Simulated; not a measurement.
Breaking the Al1–H2 bond in AlH5O (SMILES O.[AlH3]) (multiplicity 1 held, fragments rigid). Energies count from the point at 1.590 Å.
Geometry at that point (charge 0, multiplicity 1):
```
atom    x (Å)    y (Å)    z (Å)
----  -------  -------  -------
Al    -0.6979   0.3557  -0.1088
H     -0.9357   0.8594   1.3803
H     -0.1970   1.4363  -1.1709
H     -1.5082  -0.8913  -0.6710
O      1.0645  -0.6119   0.2251
H      1.7612  -0.0706   0.6184
H      1.4368  -1.0625  -0.5438
```

R- and RO- levels are restricted; in cc, def2 and unpolarised 6-31G sets they are followed outwards from rest. U- levels take the lowest unrestricted solution at each point, which mixes spins at long bonds. Active spaces are followed from a long bond inwards. Curves can end on different states.

Frozen-core correlation.

Codes used: the program with Gaussian orbitals.

Energies in kcal/mol.

```csv
R (Å),R-HF/cc-pV(D+d)Z,U-HF/cc-pV(D+d)Z,R-CCSDT(Q)/cc-pV(D+d)Z,"CASSCF(2,2)/cc-pV(D+d)Z","FIC-NEVPT4(SD) on CASSCF(2,2)/cc-pV(D+d)Z","FIC-MRCISD+Q on CASSCF(2,2)/cc-pV(D+d)Z"
1.272,24.8,24.8,24.2,26.0,24.2,24.1
1.431,5.0,5.0,4.8,5.9,4.8,4.8
1.590,0.0,0.0,0.0,0.0,0.0,0.0
1.749,3.1,3.1,3.0,1.9,2.9,3.0
1.908,10.6,10.6,10.1,7.8,9.9,10.1
2.146,25.4,25.4,23.8,19.8,23.5,23.8
2.385,41.4,41.4,37.8,32.6,37.5,37.9
2.782,66.5,59.7,58.0,51.3,57.6,58.1
3.180,88.2,67.0,72.2,64.8,71.8,72.3
3.657,109.5,70.2,81.8,74.0,81.4,82.0
4.292,131.3,71.3,86.4,78.6,86.2,86.8
5.087,150.2,71.6,87.3,79.9,87.5,88.1
```

Doubts at one or more of the structures used: a restricted determinant that unrestricted orbitals would lower (R-HF/cc-pV(D+d)Z, R-CCSDT(Q)/cc-pV(D+d)Z); a spin-contaminated determinant (U-HF/cc-pV(D+d)Z); other coupled-cluster roots lie near (R-CCSDT(Q)/cc-pV(D+d)Z); T1 above 0.05 (R-CCSDT(Q)/cc-pV(D+d)Z).
